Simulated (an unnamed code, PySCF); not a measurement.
Molecule: C2H5F2Ge, charge 0, multiplicity 2. SMILES: [Ge]([F])([F])([CH2])[CH3]
Geometry from a B3LYP-D3(BJ)/def2-TZVP (unnamed code) optimisation:
```xyz
10

C      1.5610     0.1916    -1.1534
Ge     0.0220     0.0079    -0.0330
C     -1.7472     0.3414    -0.7444
F      0.0709    -1.6050     0.6303
F      0.2195     1.0312     1.3707
H      2.3883    -0.5021    -1.0794
H      1.6603     1.0007    -1.8656
H     -1.8089     1.3625    -1.1191
H     -1.9608    -0.3541    -1.5547
H     -2.4780     0.2064     0.0513
```
Charge 0, spin multiplicity 2.

Wanted: size of the dipole moment, in D. Conventions: 6-31G* and kin with 6d, 5d where marked; dispersion terms only where a functional's name holds one; non-relativistic; spin-orbit terms left out; UHF or UKS for open shells; LANL2DZ with its own core potentials from Na on. Ab initio and DFT rows: single points at B3LYP-D3(BJ) geometries (unnamed code).

```tsv
level	program	size of the dipole moment (D)
SVWN5/6-31G*	unnamed code	3.32
SVWN5/6-31G* with LANL2DZ past Ar	unnamed code	3.38
PBE/LANL2DZ	unnamed code	3.99
PBE/6-31G* with LANL2DZ past Ar	unnamed code	3.29
BLYP/6-31G* with LANL2DZ past Ar	unnamed code	3.26
BP86/6-31G* with LANL2DZ past Ar (5d)	PySCF	3.30
B3LYP/STO-3G	unnamed code	1.26
B3LYP/6-31G*	unnamed code	3.39
PBE0/6-31G* with LANL2DZ past Ar	unnamed code	3.52
M06-2X/6-31G* with LANL2DZ past Ar (5d)	PySCF	3.50
```

No value to compare with is used here. The 10 habitual levels span 1.26 (B3LYP/STO-3G) to 3.99 D (PBE/LANL2DZ).

The levels are drawn from those run, B3LYP/6-31G* more often than the rest, none by its result; left out are runs that failed, that the program found above a lower state of the same kind, or whose <S^2> lies over 0.5 above the pure value.
